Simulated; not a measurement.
Problem. The table gives one normalised radial function P(r) = r R(r) of Pa3+ in [Hg] 5f2 6p5.75 7s0.25 (r in bohr). Method: scalar-relativistic Kohn-Sham, LDA (Slater exchange, Perdew-Wang correlation), spin-polarised, spherical densities, point nucleus; open shells are filled with parallel spins first (spin-orbit coupling, left out, can overturn this in heavy ions); computed with a radial shooting solver on a logarithmic mesh with Libxc functionals.

r           P
0.001203   0.0028
0.001928   0.0059
0.003067   0.0123
0.004916   0.0254
0.007819   0.0496
0.01254    0.0905
0.01994    0.1409
0.03171    0.1628
0.05083    0.0721
0.08085   -0.1428
0.1296    -0.1962
0.2061     0.1738
0.3305     0.2284
0.5256    -0.3920
0.8359    -0.1640
1.34       0.7664
2.131      0.7212
3.417      0.1843
5.435      0.0106
8.713      0.0001

Which n and l does it have? It may be an empty orbital.

Solution. n = 6, l = 1: the number of nodes gives n - l - 1 = 4, the rise at small r (about r^(l+1), flatter next to the nucleus through relativity) gives l, and the extent must fit the shell. The curve is that of 6p up; the table hardly tells the two spins apart. 6p up: eigenvalue -45.806 eV, 4 radial nodes at r = 0.0604, 0.172, 0.397, 0.906 bohr, <r> = 1.81 bohr, 90 % of the charge inside 2.59 bohr.

Cost: the calculation behind this took 0.5 s of wall time on one thread (processor not recorded).
